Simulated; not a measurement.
Cl I, configuration [He] 2s2 2p5 3s2 3p6 (not the ground configuration).

All-electron calculation, scalar-relativistic Kohn-Sham, PBE, spin-polarised, spherical densities, point nucleus; open shells are filled with parallel spins first. Program: a radial shooting solver on a logarithmic mesh with Libxc functionals.

Energy parts (eV):
| part | energy |
|---|---|
| total | -12363.120 |
| kinetic | 12419.708 |
| electron-nucleus | -29307.310 |
| Hartree | 5263.364 |
| exchange-correlation | -738.882 |

Orbitals (lengths in bohr, moments of r in powers of bohr; <r^-3> diverges for s and p1/2; r(90%) holds 90 % of the orbital's charge):
orbital  occ.  eigenvalue (eV)      <r>  r(90%)      <r^4>  <r^-3>
1s up       1        -2790.144  0.09095   0.162  0.0003196       -
1s down     1        -2787.998  0.09089   0.162  0.0003186       -
2s up       1        -276.5828   0.4345   0.677    0.08913       -
2s down     1        -272.5848   0.4360   0.680    0.09073       -
2p up       3        -217.9469   0.3935   0.650    0.07705   108.7
2p down     2        -213.4221   0.3956   0.654    0.07924   107.8
3s up       1         -23.1952    1.450    2.20      10.18       -
3s down     1         -22.8817    1.459    2.21      10.45       -
3p up       3         -10.3423    1.685    2.67      22.91   9.274
3p down     3         -10.0912    1.703    2.70      23.98   9.087

The highest occupied level is 3p down at -10.091 eV. Spin moment in Bohr magnetons: 1. Summed over all electrons, <r^2> = 27.10 bohr^2, which gives a Langevin (diamagnetic) susceptibility term of -21.5 x 10^-6 cm^3/mol.

Time and hardware: the run behind this took 0.15 s of wall time on one thread (processor not recorded).
